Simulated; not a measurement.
Ionisation ladder of thulium, from Tm LXVII to Tm LXIX. Each ion is in the ground configuration listed by NIST, and IE = E(next ion) - E(this ion), with E = 0 for the bare nucleus. All-electron calculation, scalar-relativistic Kohn-Sham, PBE, spin-unpolarised, spherical densities, point nucleus; without spin polarisation the odd electron is poorly described. Program: a radial shooting solver on a logarithmic mesh with Libxc functionals.

species    configuration  IE, Delta-SCF (eV)  <r> HOMO (bohr)  IE, NIST (eV)    kind  error (eV)
Tm LXVII        [He] 2s1             16834.9           0.0808        16814.3  theory       +20.6
Tm LXVIII           [He]               68306           0.0199        67965.3  theory      +340.4
Tm LXIX              1s1               69389           0.0198        69387.5  theory        +1.9

Reference values: NIST Atomic Spectra Database (exp. = measured, semi-emp. = semi-empirical, theory = theoretical value adopted there). The ionisation energy per charge of the ion left behind rises most, in proportion, at Tm LXVIII ([He]), from 251.27 to 1004.5 eV. Spin polarisation and multiplet splitting are left out, so open shells lie too high by an amount that depends on their filling. Nuclear size, the Breit interaction and QED, all absent here, shift the 1s and 2s values of heavy ions.

Timing: 3 timed runs behind this took 0.02 to 0.03 s of wall time each, on one thread (processor not recorded).
